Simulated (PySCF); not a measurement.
Someone meant to run CASSCF(8,9)/STO-3G (PySCF) on C4H7BFN (SMILES C#CB(F)N(C)C), singlet, at a GFN2-xTB geometry.

The PySCF input:
```python
from pyscf import gto, scf, mcscf
import numpy

mol = gto.Mole()
mol.atom = '''
    B    -0.35818016    0.27796171   -0.40783372
    C    -0.40962992   -0.86211895   -1.41898133
    C    -0.46939752   -1.74287797   -2.23547231
    H    -0.51872337   -2.51609064   -2.94671552
    F    -1.02789893    1.41400794   -0.67286848
    N     0.35414071    0.19503656    0.78253331
    C     1.11309296   -0.96501295    1.18569624
    C     0.41041972    1.26896285    1.74880163
    H     2.16681694   -0.70256212    1.32156185
    H     0.73324472   -1.35819898    2.13374380
    H     1.03472007   -1.73701439    0.42416024
    H     0.01055879    0.93518197    2.71116943
    H     1.44538201    1.59139096    1.89827873
    H    -0.17590439    2.11243937    1.39478777
'''
mol.basis = 'sto-3g'
mol.verbose = 4
mol.build()

mf = scf.RHF(mol)
mf.kernel()
mc = mcscf.CASSCF(mf, 8, 9)
mc.fix_spin_(ss=0.0)
mc.kernel()
occ = numpy.linalg.eigvalsh(mc.fcisolver.make_rdm1(mc.ci, mc.ncas, mc.nelecas))[::-1]
ss = mc.fcisolver.spin_square(mc.ci, mc.ncas, mc.nelecas)[0]
print('natural occupations', occ.round(4), ' <S^2>', round(ss, 4))
```

It wrote (shortened):

```
level_shift factor = 0
DIIS = <class 'pyscf.scf.diis.CDIIS'>
diis_start_cycle = 1
diis_space = 8
diis_damp = 0
SCF conv_tol = 1e-09
SCF conv_tol_grad = None
SCF max_cycles = 50
direct_scf = True
direct_scf_tol = 1e-13
Set gradient conv threshold to 3.16228e-05
Initial guess from minao.
init E= -331.266038560838
  HOMO = -0.220527968983242  LUMO = 0.119405816906744  gap/eV = 9.25007
cycle= 1 E= -329.791912409545  delta_E= 1.47  |g|= 0.467  |ddm|= 4.77
  HOMO = -0.280240730822947  LUMO = 0.272040898628062  gap/eV = 15.02835
cycle= 2 E= -329.87918782781  delta_E= -0.0873  |g|= 0.129  |ddm|= 0.834
  HOMO = -0.299747345839883  LUMO = 0.279990186744113  gap/eV = 15.77546
cycle= 3 E= -329.884344897225  delta_E= -0.00516  |g|= 0.0511  |ddm|= 0.208
  HOMO = -0.300036990594762  LUMO = 0.280398789141841  gap/eV = 15.79446
cycle= 4 E= -329.885110483672  delta_E= -0.000766  |g|= 0.0262  |ddm|= 0.0834
  HOMO = -0.301952350907301  LUMO = 0.278271339335507  gap/eV = 15.78869
cycle= 5 E= -329.885308071954  delta_E= -0.000198  |g|= 0.00295  |ddm|= 0.0307
  HOMO = -0.302155476851924  LUMO = 0.278584313375433  gap/eV = 15.80273
cycle= 6 E= -329.885316772405  delta_E= -8.7e-06  |g|= 0.00105  |ddm|= 0.00831
  HOMO = -0.302110704192591  LUMO = 0.278520158005511  gap/eV = 15.79977
cycle= 7 E= -329.885318185274  delta_E= -1.41e-06  |g|= 0.000503  |ddm|= 0.00314
  HOMO = -0.30219726453278  LUMO = 0.278499066037442  gap/eV = 15.80155
cycle= 8 E= -329.885318593292  delta_E= -4.08e-07  |g|= 0.000251  |ddm|= 0.00173
  HOMO = -0.302144120478551  LUMO = 0.278532842799753  gap/eV = 15.80103
cycle= 9 E= -329.885318716965  delta_E= -1.24e-07  |g|= 5.75e-05  |ddm|= 0.00134
  HOMO = -0.302148015320439  LUMO = 0.278533943010647  gap/eV = 15.80116
cycle= 10 E= -329.885318721152  delta_E= -4.19e-09  |g|= 1.53e-05  |ddm|= 0.000227
  HOMO = -0.302146830291182  LUMO = 0.278535158779041  gap/eV = 15.80116
cycle= 11 E= -329.885318721338  delta_E= -1.86e-10  |g|= 3.87e-06  |ddm|= 4.44e-05
  HOMO = -0.302147185717131  LUMO = 0.278534621357432  gap/eV = 15.80116
Extra cycle  E= -329.885318721346  delta_E= -7.28e-12  |g|= 1.72e-06  |ddm|= 6.72e-06
converged SCF energy = -329.885318721346
Traceback (most recent call last):
  File "input.py", line 29, in <module>
  File "site-packages/pyscf/mcscf/mc1step.py", line 870, in kernel
  File "site-packages/pyscf/mcscf/casci.py", line 875, in check_sanity
  File "site-packages/pyscf/mcscf/casci.py", line 825, in ncore
AssertionError
```

Task: Find the mistake and give the fix.

Result: The numbers of orbitals and electrons are swapped; PySCF takes orbitals first. The run stops with an error: `AssertionError`. Mend: CASSCF(mf, 9, 8).
```diff
 mf.kernel()
-mc = mcscf.CASSCF(mf, 8, 9)
+mc = mcscf.CASSCF(mf, 9, 8)
 mc.fix_spin_(ss=0.0)
```
The mended run converges to -330.01594 Eh.
